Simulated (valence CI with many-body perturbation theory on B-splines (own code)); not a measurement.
## E1 transitions of Cn XCIX

Method: relativistic CI+MBPT: four valence electrons over a frozen Dirac-Fock core [Ne], a basis of 11 s, 11 p, 10 d, 8 f, 5 g, 2 h functions for each j, with the one-electron correlation potential Σ1 (screened to all orders), the two-electron term Σ2, the three-electron term Σ3, Breit, model QED; selected single and double excitations, second order for the rest, scaled by the run's own slope (own B-spline code, finite nucleus).

No measured spectrum was set against this ion. As an estimate, large intervals hold to a few tenths of a per cent, small ones and those within an open d or f shell to about a per cent. Among the levels kept, up to 890 cm⁻¹ of a level comes from second order outside the variational space, and about a tenth of that is noise between levels of different J, which matters for small intervals. The start configuration was taken from a lighter ion of the sequence.

Lines 201 to 250 of 546 in falling wavelength, among levels below 771.91 Ry, chosen from the strongest by gf and those to the six lowest levels. Wavelengths and rates use the calculated energies. Electric multipoles are in the length gauge, E1 and E2 with the static RPA response of the core. Weak lines are less certain than strong ones. Lines between different terms over intervals too small for the method are left out, as are lines whose strength nearly cancels. Where a level lies close to another of its J and parity, the split of strength between their lines is uncertain. The highest levels of a list are the least certain.

Levels are named by their leading jj configuration (3d3/2^4 stands for four electrons in 3d with j = 3/2), which in mixed levels can hold well under half, so a name can repeat and another be missing. Letters in brackets count levels of one name in rising energy.

| λ vac (nm) | Upper | Lower | A (s⁻¹) | log gf | Branch % |
| --- | --- | --- | --- | --- | --- |
| 0.3727 | (3s 3p1/2 3d3/2 3d5/2) J=4 [a] | (3s 3p1/2^2 3d5/2) J=3 | 1.88e+13 | -0.45 | 91.6 |
| 0.3726 | (3s 3p1/2 3p3/2 3d3/2) J=1 [a] | (3s 3p1/2^2 3p3/2) J=2 | 2.42e+12 | -1.82 | 55.1 |
| 0.3725 | (3p1/2^2 3p3/2^2) J=2 | (3s^2 3p1/2 3d3/2) J=2 | 2.44e+12 | -1.60 | 5.3 |
| 0.3725 | (3p1/2 3p3/2^2 3d3/2) J=1 [a] | (3s 3p1/2 3p3/2 3d3/2) J=2 [b] | 2.82e+13 | -0.75 | 13.6 |
| 0.3725 | (3s 3p3/2^2 3d3/2) J=1 [c] | (3s^2 3p3/2 3d3/2) J=1 | 1.87e+13 | -0.93 | 6.9 |
| 0.3724 | (3s 3p3/2^2 3d3/2) J=1 [c] | (3s^2 3p3/2 3d3/2) J=0 | 3.76e+13 | -0.63 | 14.0 |
| 0.3724 | (3p1/2 3p3/2 3d3/2^2) J=1 [c] | (3s 3p1/2 3d3/2^2) J=2 [b] | 1.80e+13 | -0.95 | 7.5 |
| 0.3724 | (3s 3p1/2 3p3/2 3d3/2) J=2 [d] | (3s^2 3p1/2 3d3/2) J=1 | 6.42e+13 | -0.18 | 18.9 |
| 0.3724 | (3p1/2^2 3p3/2 3d5/2) J=2 | (3s 3p1/2^2 3d5/2) J=2 | 2.36e+13 | -0.61 | 61.4 |
| 0.3723 | (3s 3p3/2^2 3d5/2) J=2 [a] | (3s^2 3p3/2 3d5/2) J=3 | 3.24e+13 | -0.47 | 49.0 |
| 0.3723 | (3s 3p3/2 3d3/2^2) J=3 [b] | (3s 3p1/2 3p3/2 3d3/2) J=2 [d] | 1.04e+14 | 0.18 | 29.7 |
| 0.3722 | (3s 3p3/2^2 3d3/2) J=2 [a] | (3s 3p1/2 3p3/2^2) J=2 [b] | 6.14e+13 | -0.20 | 41.1 |
| 0.3722 | (3s 3p3/2^2 3d5/2) J=3 [b] | (3s^2 3p3/2 3d5/2) J=3 | 8.72e+12 | -0.90 | 5.2 |
| 0.3722 | (3s 3p3/2 3d3/2^2) J=2 [d] | (3s^2 3d3/2^2) J=2 | 6.74e+13 | -0.16 | 12.8 |
| 0.3722 | (3s 3p3/2^2 3d5/2) J=1 [a] | (3s^2 3p3/2 3d5/2) J=2 | 9.17e+13 | -0.24 | 93.4 |
| 0.3721 | (3s 3p3/2 3d3/2^2) J=1 [b] | (3s^2 3d3/2^2) J=2 | 4.72e+13 | -0.53 | 9.5 |
| 0.3720 | (3s 3p3/2 3d3/2^2) J=2 [b] | (3s 3p1/2 3p3/2 3d3/2) J=1 [d] | 2.06e+13 | -0.67 | 6.8 |
| 0.3719 | (3s 3p3/2^2 3d3/2) J=1 [b] | (3s 3p1/2 3p3/2^2) J=1 [b] | 3.31e+13 | -0.69 | 9.7 |
| 0.3719 | (3s 3p3/2^2 3d5/2) J=3 [a] | (3s^2 3p3/2 3d5/2) J=2 | 7.67e+13 | 0.05 | 96.0 |
| 0.3718 | (3p1/2^2 3p3/2^2) J=2 | (3s 3p1/2^2 3p3/2) J=1 | 3.70e+13 | -0.42 | 80.8 |
| 0.3717 | (3p1/2 3p3/2 3d3/2^2) J=3 [b] | (3s 3p1/2 3d3/2^2) J=2 [b] | 1.73e+14 | 0.40 | 47.4 |
| 0.3717 | (3s 3p3/2 3d3/2^2) J=3 [a] | (3s 3p1/2 3p3/2 3d3/2) J=2 [c] | 8.76e+12 | -0.90 | 4.3 |
| 0.3717 | (3p1/2 3p3/2 3d3/2^2) J=1 [a] | (3p1/2^2 3p3/2 3d3/2) J=1 | 1.86e+13 | -0.94 | 11.2 |
| 0.3716 | (3p1/2 3p3/2 3d3/2^2) J=1 [c] | (3s 3p1/2 3d3/2^2) J=1 [b] | 6.17e+13 | -0.42 | 25.6 |
| 0.3716 | (3s 3p1/2 3p3/2 3d5/2) J=4 [c] | (3s^2 3p1/2 3d5/2) J=3 | 4.77e+13 | -0.05 | 93.8 |
| 0.3715 | (3p1/2 3p3/2 3d3/2^2) J=2 [a] | (3s 3p1/2 3d3/2^2) J=3 | 1.09e+13 | -0.95 | 7.0 |
| 0.3715 | (3s 3p3/2^2 3d5/2) J=2 [b] | (3s^2 3p3/2 3d5/2) J=1 | 7.49e+13 | -0.11 | 49.0 |
| 0.3715 | (3s 3p1/2 3p3/2 3d3/2) J=3 [a] | (3s 3p1/2^2 3p3/2) J=2 | 2.73e+12 | -1.40 | 52.7 |
| 0.3714 | (3p1/2 3p3/2^2 3d3/2) J=1 [b] | (3s 3p1/2 3p3/2 3d3/2) J=2 [d] | 5.42e+13 | -0.47 | 18.7 |
| 0.3714 | (3s 3p1/2 3p3/2 3d3/2) J=1 [d] | (3s^2 3p1/2 3d3/2) J=1 | 2.48e+13 | -0.81 | 7.1 |
| 0.3714 | (3s 3p1/2 3p3/2^2) J=0 | (3s^2 3p1/2 3p3/2) J=1 | 3.10e+13 | -1.19 | 99.5 |
| 0.3713 | (3s 3p1/2 3p3/2 3d5/2) J=3 [c] | (3s^2 3p1/2 3d5/2) J=2 | 7.85e+13 | 0.06 | 89.8 |
| 0.3713 | (3s 3p3/2^2 3d5/2) J=4 [b] | (3s^2 3p3/2 3d5/2) J=3 | 8.32e+13 | 0.19 | 29.3 |
| 0.3712 | (3s 3p3/2^2 3d3/2) J=1 [a] | (3s 3p1/2 3p3/2^2) J=1 [a] | 3.05e+13 | -0.72 | 20.0 |
| 0.3712 | (3s 3p3/2 3d3/2^2) J=3 [c] | (3s^2 3d3/2^2) J=2 | 3.85e+14 | 0.75 | 69.3 |
| 0.3711 | (3s 3p3/2 3d3/2^2) J=2 [a] | (3s 3p1/2 3p3/2 3d3/2) J=1 [b] | 2.06e+13 | -0.67 | 8.5 |
| 0.3710 | (3s 3p1/2 3d3/2 3d5/2) J=4 [b] | (3s 3p1/2^2 3d5/2) J=3 | 1.14e+13 | -0.67 | 83.2 |
| 0.3710 | (3s 3p3/2^3) J=2 | (3s^2 3p3/2^2) J=2 | 1.45e+14 | 0.17 | 99.4 |
| 0.3710 | (3p1/2 3p3/2 3d3/2^2) J=2 [c] | (3s 3p1/2 3d3/2^2) J=2 [b] | 1.31e+13 | -0.87 | 4.6 |
| 0.3708 | (3p1/2 3p3/2 3d3/2^2) J=1 [a] | (3p1/2^2 3p3/2 3d3/2) J=2 | 4.67e+13 | -0.54 | 28.1 |
| 0.3708 | (3s 3p3/2 3d3/2^2) J=1 [c] | (3s^2 3d3/2^2) J=0 [b] | 2.69e+14 | 0.22 | 46.1 |
| 0.3707 | (3p1/2 3p3/2^2 3d3/2) J=3 | (3s 3p1/2 3p3/2 3d3/2) J=2 [b] | 9.06e+13 | 0.12 | 37.8 |
| 0.3707 | (3s^2 3d3/2^2) J=0 [a] | (3s^2 3p1/2 3d3/2) J=1 | 5.12e+13 | -0.98 | 18.4 |
| 0.3706 | (3s 3p3/2^2 3d3/2) J=1 [a] | (3s 3p1/2 3p3/2^2) J=2 [b] | 3.91e+13 | -0.62 | 25.6 |
| 0.3705 | (3s 3p1/2 3p3/2 3d3/2) J=2 [b] | (3s^2 3p1/2 3d3/2) J=2 | 4.48e+13 | -0.34 | 64.6 |
| 0.3705 | (3s 3p1/2 3p3/2^2) J=2 [b] | (3s^2 3p1/2 3p3/2) J=2 | 5.70e+13 | -0.23 | 86.0 |
| 0.3705 | (3s 3p1/2 3p3/2 3d5/2) J=1 [b] | (3s^2 3p1/2 3d5/2) J=2 | 3.78e+13 | -0.63 | 90.5 |
| 0.3705 | (3p1/2^2 3p3/2 3d5/2) J=3 | (3s 3p1/2^2 3d5/2) J=2 | 1.24e+13 | -0.75 | 68.1 |
| 0.3704 | (3s 3p3/2^2 3d3/2) J=3 [b] | (3s^2 3p3/2 3d3/2) J=2 | 1.47e+14 | 0.33 | 37.1 |
| 0.3704 | (3p1/2 3p3/2^2 3d3/2) J=2 [b] | (3s 3p1/2 3p3/2 3d3/2) J=1 [c] | 4.46e+13 | -0.34 | 18.1 |

**Question.** How does gf follow from A for the line at 0.3720 nm?

**Answer.** gf = 1.4992 × (2J+1)_upper × A / σ², with σ = 26881753 cm⁻¹ and 2J+1 = 5: gf = 0.214.

The calculation behind this took 2.2 min of wall time on one thread of Arm Neoverse V2. The host was shared with other jobs.
